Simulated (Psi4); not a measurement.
tungsten atom (W), quintet (core potentials on W).

The Psi4 input:
```
memory 2 GB

molecule {
0 5
W     0.00000000    0.00000000    0.00000000
}

set {
  basis def2-svp
  reference uks
}

energy('cam-b3lyp')
print_variables()
```

What is the computed number of basis functions (CAM-B3LYP/def2-SVP)?

32

What total energy does CAM-B3LYP/def2-SVP give?

-66.8625 Eh

Predict the <S^2> from CAM-B3LYP/def2-SVP.

6.096

These values belong to the state on which the SCF converged, which isn't shown to be the lowest.
